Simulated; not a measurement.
`NC[SiH2]N` + `BNC` → `BN(C)CN` + `N[SiH3]`  (substitution at a C–Si bond)

Program: an electronic-structure code. Geometries: PBE0-D4/def2-TZVP. ΔE: electronic, gas phase. CCSD(T)/CBS is the MP2 limit (def2-TZVPP, def2-QZVPP) plus CCSD(T) − MP2 in def2-TZVPP, frozen cores. This one scheme is used for every species. Functionals use def2-TZVPP. B3LYP here is the variant with VWN-RPA as its local correlation; programs differ in this. Each species was taken in one conformer, which may not be the lowest.

```json
{"level": "PBE0-D4", "ΔE (kcal/mol)": "8.8"}
{"level": "B3LYP-D4", "ΔE (kcal/mol)": "8.9"}
{"level": "r2SCAN", "ΔE (kcal/mol)": "8.6"}
{"level": "HF/def2-TZVPP", "ΔE (kcal/mol)": "8.9"}
{"level": "MP2/def2-TZVPP", "ΔE (kcal/mol)": "8.0"}
{"level": "MP2/def2-QZVPP", "ΔE (kcal/mol)": "8.6"}
{"level": "HF/CBS(def2)", "ΔE (kcal/mol)": "9.0"}
{"level": "MP2/CBS(def2)", "ΔE (kcal/mol)": "9.0"}
```

Problem. What does CCSD(T)/CBS give? (Estimate.)

Solution. The calculation gave: +8.7 kcal/mol. The listed levels differ from it by 0.1, 0.2, -0.1, 0.2, -0.7, -0.1, 0.3, 0.3 kcal/mol.

Largest T1 diagnostic among the species: 0.012.

In def2-TZVPP, CCSD(T) changes the Hartree–Fock value by −1.2 kcal/mol (the triples alone add −0.5 kcal/mol) and MP2 changes it by −0.9 kcal/mol.

CCSD(T)/CBS has its own doubt, a few kJ/mol and more with outer-core shells, so smaller differences from it don't rank the levels.

Wall-clock times of runs on species here (7 to 14 atoms): PBE0-D4/def2-TZVPP single point (4 runs), 0.6 to 1.9 s each; PBE0-D4/def2-TZVP relaxation (4 runs), 4 to 22 s each; PBE0-D4/def2-TZVP vibrational analysis (2 runs), 15 to 28 s each; CCSD(T)/def2-QZVPP single point, 49 s. They ran on 4 threads of AMD EPYC 9R45 or Arm Neoverse V2. The hosts were shared with other jobs. The program was a development build.
